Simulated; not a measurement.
Ionisation ladder of californium, from Cf to Cf2+. Each ion is in the ground configuration listed by NIST, and IE = E(next ion) - E(this ion). Method: Dirac Kohn-Sham, LDA (Slater exchange, Perdew-Wang correlation), spin-unpolarised, spherical densities, finite nucleus; open shells fill j = l - 1/2 first; Fermi nuclear charge, rms radius 5.84 fm (estimated from 0.836 A^(1/3) + 0.57 fm); computed with a radial shooting solver on a logarithmic mesh with Libxc functionals.

species  configuration  E (hartree)  IE, Delta-SCF (eV)  -e(HOMO) (eV)   HOMO  <r> HOMO (bohr)  IE, NIST (eV)       kind  error (eV)
Cf       [Rn] 5f10 7s2  -33059.5605               6.850          3.249  5f7/2             1.24          6.282       exp.      +0.569
Cf+      [Rn] 5f10 7s1  -33059.3087              12.565          9.641  7s1/2             3.55           12.0  semi-emp.      +0.565
Cf2+         [Rn] 5f10  -33058.8470              24.530         17.517  5f7/2             1.21           22.4  semi-emp.      +2.130

Reference values: NIST Atomic Spectra Database (exp. = measured, semi-emp. = semi-empirical, theory = theoretical value adopted there). The ionisation energy per charge of the ion left behind rises most, in proportion, at Cf2+ ([Rn] 5f10), from 6.282 to 8.177 eV. Against the entries that are not theoretical the mean signed error is +7.8 % and the largest +9.5 %. Spin polarisation and multiplet splitting are left out, so open shells lie too high by an amount that depends on their filling.

Beside tabulated values, note that spin-unpolarised runs miss the spin-polarisation part of the exchange energy of open shells.

Timing: 4 timed runs behind this needed 0.22 to 5.5 s of wall time each, on one thread (processor not recorded).
